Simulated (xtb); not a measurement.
Here is a job for xtb.
```
$ xtb mol.xyz --gfn 1 --uhf 1 --json

# file mol.xyz
9

O      0.47815048     0.78701659     1.72183290
C      0.31667736     0.29403693     0.62018288
C      1.36116504    -0.02561886    -0.28654524
F      2.62247885     0.18041603    -0.02599835
F      1.18233591    -0.55486511    -1.46832239
C     -1.10346250    -0.04784240     0.07520924
F     -2.04367988     0.26606422     0.95131728
F     -1.35657716     0.61600942    -1.06031737
F     -1.21250029    -1.35424531    -0.19976189
```

### Question
What does this run give for the partial charges in atom order, dipole moment, total energy?

### Answer

The partial charges in atom order comes out as O1 -0.43, C2 0.33, C3 0.47, F4 -0.14, F5 -0.16, C6 0.63, F7 -0.21, F8 -0.24, F9 -0.24. The dipole moment is 2.81 D and the total energy comes out as -36.6655 Eh.
